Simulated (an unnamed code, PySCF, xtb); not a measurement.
Stretching the Zn1–H2 bond in GeH4Zn (SMILES [ZnH][GeH3]) (multiplicity 1 held, fragments rigid). Energies count from the point at 1.556 Å.
Geometry at that point (charge 0, multiplicity 1):
```xyz
6

Zn    -0.7925    -0.1904    -0.9931
H     -1.7524    -0.4211    -2.1959
Ge     0.6980     0.1677     0.8747
H      1.7617    -0.9450     1.0057
H      1.4762     1.4979     0.7651
H     -0.0473     0.2138     2.2271
```

```json
[
 {"level": "GFN2-xTB", "energy at R = 4.980 Å (kJ/mol)": "362.9", "cost": "-"},
 {"level": "R-HF/3-21G", "energy at R = 4.980 Å (kJ/mol)": "592.4", "cost": "-"},
 {"level": "R-HF/def2-TZVPP", "energy at R = 4.980 Å (kJ/mol)": "553.9", "cost": "-"},
 {"level": "U-HF/def2-TZVPP", "energy at R = 4.980 Å (kJ/mol)": "238.5", "cost": "-"},
 {"level": "R-PBE/def2-TZVPP", "energy at R = 4.980 Å (kJ/mol)": "398.5", "cost": "×1"},
 {"level": "U-PBE/def2-TZVPP", "energy at R = 4.980 Å (kJ/mol)": "311.4", "cost": "-"},
 {"level": "U-r2SCAN/def2-TZVPP", "energy at R = 4.980 Å (kJ/mol)": "318.8", "cost": "-"},
 {"level": "R-B3LYP/def2-TZVPP", "energy at R = 4.980 Å (kJ/mol)": "431.8", "cost": "×1"},
 {"level": "U-B3LYP/def2-TZVPP", "energy at R = 4.980 Å (kJ/mol)": "318.3", "cost": "-"},
 {"level": "U-MP2/def2-TZVPP", "energy at R = 4.980 Å (kJ/mol)": "318.2", "cost": "-"},
 {"level": "R-SCS-MP2/def2-TZVPP", "energy at R = 4.980 Å (kJ/mol)": "458.5", "cost": "-"},
 {"level": "U-SCS-MP2/def2-TZVPP", "energy at R = 4.980 Å (kJ/mol)": "327.1", "cost": "-"},
 {"level": "R-CCSD/def2-TZVPP", "energy at R = 4.980 Å (kJ/mol)": "365.7", "cost": "-"},
 {"level": "U-CCSD/def2-TZVPP", "energy at R = 4.980 Å (kJ/mol)": "323.3", "cost": "-"},
 {"level": "R-CCSD(T)/def2-TZVPP", "energy at R = 4.980 Å (kJ/mol)": "256.3", "cost": "×7"},
 {"level": "U-CCSD(T)/def2-TZVPP", "energy at R = 4.980 Å (kJ/mol)": "325.1", "cost": "-"},
 {"level": "CASSCF(2,2)/def2-TZVPP", "energy at R = 4.980 Å (kJ/mol)": "281.2", "cost": "-"},
 {"level": "SC-NEVPT2 on CASSCF(2,2)/def2-TZVPP", "energy at R = 4.980 Å (kJ/mol)": "314.2", "cost": "-"},
 {"level": "FIC-MRCISD on CASSCF(2,2)/def2-TZVPP", "energy at R = 4.980 Å (kJ/mol)": "319.6", "cost": "-"},
 {"level": "FIC-MRCISD+Q on CASSCF(2,2)/def2-TZVPP", "energy at R = 4.980 Å (kJ/mol)": "327.6", "cost": "-"}
]
```

The rows run from 238.5 (U-HF/def2-TZVPP) to 592.4 kJ/mol (R-HF/3-21G). In def2-TZVPP the value moves U-HF 238.5, U-MP2 318.2, U-CCSD 323.3, U-CCSD(T) 325.1, a shift of 86.6 from U-HF to U-CCSD(T). The 3 U-functionals in def2-TZVPP without D3 or D4 span 7.4, from U-PBE to U-r2SCAN. Restricted coupled cluster breaks down at this nearly broken bond: R-CCSD (365.7) ends too high and R-CCSD(T) (256.3) too low, against 325.1 for U-CCSD(T) and 327.6 for FIC-MRCISD+Q, which is a failure of the method on a closed-shell reference and not the bond's true energy.

R- and RO- levels are restricted; in cc, def2 and unpolarised 6-31G sets they are followed outwards from rest. Unrestricted levels (U-) break spin symmetry where that is lower. Active spaces are followed from a long bond inwards. Levels need not reach the same state.

Frozen-core correlation. Filled d and f shells under p-block atoms count as core. Rows in 3-21G carry no dispersion term and start afresh at each structure; the Pople sets are all-electron and without relativity.

Doubts at one or more of the structures used: a restricted determinant that unrestricted orbitals would lower (R-HF/3-21G, R-HF/def2-TZVPP, R-PBE/def2-TZVPP, R-B3LYP/def2-TZVPP, R-SCS-MP2/def2-TZVPP, R-CCSD/def2-TZVPP, R-CCSD(T)/def2-TZVPP); a spin-contaminated determinant (U-HF/def2-TZVPP, U-PBE/def2-TZVPP, U-r2SCAN/def2-TZVPP, U-B3LYP/def2-TZVPP, U-MP2/def2-TZVPP, U-SCS-MP2/def2-TZVPP, U-CCSD/def2-TZVPP, U-CCSD(T)/def2-TZVPP); other coupled-cluster roots lie near (R-CCSD/def2-TZVPP, R-CCSD(T)/def2-TZVPP); T1 above 0.05 (R-CCSD/def2-TZVPP, R-CCSD(T)/def2-TZVPP).

Run with the unnamed code; PySCF for 3-21G rows; xtb for the GFN methods.  The GFN methods have no spin term and hold the electronic entropy of 300 K.

Costs are rough ratios of core time to R-PBE/def2-TZVPP (about 6 s over the structures, on one shared machine); a dash marks a level with no comparable run of its own.
